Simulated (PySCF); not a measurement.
Consider dichlorophenylborane, `ClB(Cl)c1ccccc1` (C6H5BCl2). Atom numbers as in the mapped SMILES `[Cl:1][B:2]([Cl:3])[c:4]1[cH:5][cH:6][cH:7][cH:8][cH:9]1`. These are map numbers, not IUPAC locants.

Energies: ωB97X-D3(BJ)/ma-def2-SVP (PySCF, density fitting, integration grid level 2) on PBE0-D3(BJ)/def2-SVP structures. The prefix ma- adds one diffuse s and one diffuse p function on all atoms but H. ωB97X-D3(BJ) is ωB97X-V with D3(BJ) in place of VV10. Zero-point and thermal terms (298.15 K, 1 bar) come from unscaled PBE0-D3(BJ)/def2-SVP harmonic frequencies, with soft modes damped to free rotors in the entropy.

**Question.** What are the vertical and the adiabatic ionisation energy for forming the radical cation?

**Answer.** 9.71 eV vertical and 9.49 eV adiabatic, the latter with zero-point energy.

**Question.** Where does the unpaired spin of the relaxed radical cation sit?

**Answer.** C4 (aromatic carbon) 0.44, C7 (aromatic carbon) 0.44 (intrinsic atomic orbital populations).

**Question.** How far is −ε(HOMO) from the vertical value by ΔSCF?

**Answer.** −ε(HOMO) = 10.00 eV, which is 0.30 eV above the ΔSCF value.

Known limits: ma-def2-SVP is a small basis, whose errors can reach tens of kJ/mol; spin-orbit coupling is left out of the energies, which matters for open shells on the heavier atoms.

Differences come from unrounded values, so a last digit can differ from that of the printed terms.

Time and hardware: the PySCF run behind this (14 atoms in its input) took 36 min (wall time) on one thread of Arm Neoverse V2, with a peak memory of 1.2 GiB. The host was shared with other jobs, which can slow a run.
